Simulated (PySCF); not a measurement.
Input for PySCF:
```python
from pyscf import gto, scf, dft

mol = gto.Mole()
mol.atom = '''
    O     1.00908423    1.50155229    0.03543537
    C     0.71160733    0.32632795    0.04060336
    O     1.60255857   -0.67830943    0.12156161
    C    -0.63484075   -0.16142983   -0.03898753
    F    -1.68096637    0.62644498   -0.12569638
    F    -0.96947956   -1.43320129   -0.03424534
    H     2.50027146   -0.31452482    0.17380460
'''
mol.basis = 'pcseg-1'
mol.spin = 1
mol.verbose = 4
mol.build()

mf = dft.UKS(mol)
mf.xc = 'hse06'
mf.kernel()
```

Task: What does this run give for the total energy, <S^2>, Mulliken (on the basis functions themselves) charges in atom order, nuclear repulsion energy?

Result: 
The total energy is -426.4154 Eh. The <S^2> comes out as 0.758 and the Mulliken (on the basis functions themselves) charges in atom order comes out as O1 -0.38, C2 0.37, O3 -0.38, C4 0.56, F5 -0.22, F6 -0.22, H7 0.25. The nuclear repulsion energy is 237.1100 Eh.

These values belong to the state on which the SCF converged, which isn't shown to be the lowest.

Task: Roughly what does it cost on one core?

Result: roughly 50 core-seconds.
